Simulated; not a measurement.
Species: Am30+. Configuration: [Kr] 4d10 4f14 5s2 5p3.

Calculated with a radial shooting solver on a logarithmic mesh with Libxc functionals: Dirac Kohn-Sham, LB94 model potential, spin-unpolarised, spherical densities, finite nucleus; open shells fill j = l - 1/2 first; Fermi nuclear charge, rms radius 5.9048 fm.

Energy parts (eV):
part                   energy
kinetic            1024654.47
electron-nucleus  -2076888.32
Hartree             245886.35
(The LB94 potential has no energy functional, so no total or exchange-correlation energy is given.)

Orbitals (lengths in bohr, moments of r in powers of bohr; r(max) is where P^2 peaks):
orbital  occ.  eigenvalue (eV)    r(max)      <r^2>
1s1/2       2        -126341.5  0.007657  0.0002385
2s1/2       2        -24622.96   0.04616   0.003489
2p1/2       2        -23849.86   0.03257   0.002379
2p3/2       4        -19321.01   0.04193   0.003537
3s1/2       2        -6922.511    0.1305    0.02254
3p1/2       2        -6560.081    0.1204    0.02013
3p3/2       4        -5505.754    0.1388    0.02615
3d3/2       4        -4922.763    0.1064    0.01951
3d5/2       6        -4712.028    0.1113    0.02111
4s1/2       2        -2406.310    0.2891     0.1031
4p1/2       2        -2239.506    0.2843     0.1019
4p3/2       4        -1956.864    0.3195     0.1276
4d3/2       4        -1688.156    0.3061     0.1246
4d5/2       6        -1635.943    0.3160     0.1324
4f5/2       6        -1283.444    0.2642     0.1197
4f7/2       8        -1268.994    0.2685     0.1231
5s1/2       2        -1128.605    0.5754     0.3798
5p1/2       2        -1056.918    0.5846     0.3956
5p3/2       1        -967.9209    0.6432     0.4707

The highest occupied level is 5p3/2 at -967.92 eV. For comparison, the ionisation energy in NIST's Atomic Spectra Database is 980 eV (theoretical). In exact Kohn-Sham theory the highest level is minus the ionisation energy; the functional's error, spin-orbit coupling or QED terms that a run lacks, the filling of open shells and the uncertainty of a tabulated value can all part the two. The electron density at the nucleus is 7.895e+06 e/bohr^3. Summed over all electrons, <r^2> = 6.359 bohr^2, which gives a Langevin (diamagnetic) susceptibility term of -5.04 x 10^-6 cm^3/mol. The density falls to 0.001 e/bohr^3 at r = 1.37 bohr.

Beside tabulated values, note that spin-unpolarised runs miss the spin-polarisation part of the exchange energy of open shells.

The calculation behind this took 0.1 s of wall time on one thread (processor not recorded).
